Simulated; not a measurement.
`CBNC=[Se]` + HCl → `CBCl` + `NC=[Se]` at 298.15 K and 1 bar (ligand exchange at a B–N bond).

Isolated molecules relaxed with PBE0-D4/def2-TZVP; ΔE leaves out vibrations. CCSD(T)/CBS adds triple-zeta CCSD(T) − MP2 to the extrapolated MP2 energy (def2 sets, frozen cores). This one scheme is used for every species. For Se outer-core shells are correlated without core-valence functions, which leaves a few kJ/mol of doubt a bond. Scalar relativity is left out up to krypton. Each species was taken in one conformer, which may not be the lowest.

```
    species  CCSD(T)/CBS energy (Eh)  H − E (kJ/mol)  S (J/(mol·K))
`CBNC=[Se]`              -2559.94708           240.6          345.3
        HCl               -460.38127            26.6          186.8
     `CBCl`               -525.07110           144.9          287.1
  `NC=[Se]`              -2495.24969           126.5          277.0
```

H − E and S are ideal-gas, rigid-rotor, harmonic terms from PBE0-D4/def2-TZVP, for one conformer and one mirror image of each species. 1 Eh = 2625.50 kJ/mol, R = 8.31446 J/(mol·K).

**Question.** By hand: ΔE, ΔH, ΔS and ΔG.

**Answer.** ΔE = (-525.07110) + (-2495.24969) − (-2559.94708) − (-460.38127) = 0.00756 Eh = 19.8 kJ/mol. Δ(H − E) = 144.9 + 126.5 − 240.6 − 26.6 = 4.2, so ΔH = 24.0 kJ/mol. ΔS = 287.1 + 277.0 − 345.3 − 186.8 = 32.0 J/(mol·K). ΔG = 24.0 − 298.15 × (32.0)/1000 = 14.5 kJ/mol.

**Question.** By hand: the equilibrium constant, and the temperature at which ΔG would vanish if ΔH and ΔS stayed fixed.

**Answer.** log₁₀ K = −ΔG/(RT ln 10) = -2.5. ΔG = 0 at ΔH/ΔS = 750 K.

TΔS isn't small against ΔH here. A doubt of 5 kJ/mol in ΔE shifts log₁₀ K by 0.9 here. Other conformers and mirror images would add mixing entropy, several J/(mol·K) or more a flexible species. Modes under 60 cm⁻¹, often nearly free rotors, make the harmonic entropy too high. These are equilibria of isolated gas molecules and say nothing of rates. Largest T1 diagnostic: 0.017 (customary marks: 0.02 for closed shells, 0.045 for open ones).

Wall times of runs on species here (2 to 11 atoms): PBE0-D4/def2-TZVP relaxation (4 runs), 0.65 to 37 s each; PBE0-D4/def2-TZVP vibrational analysis (4 runs), 1.5 s to 7.5 min each. They ran on 2 to 4 threads of Arm Neoverse V1 or Arm Neoverse V2 (where recorded). Some hosts were shared, and the program was a development build.
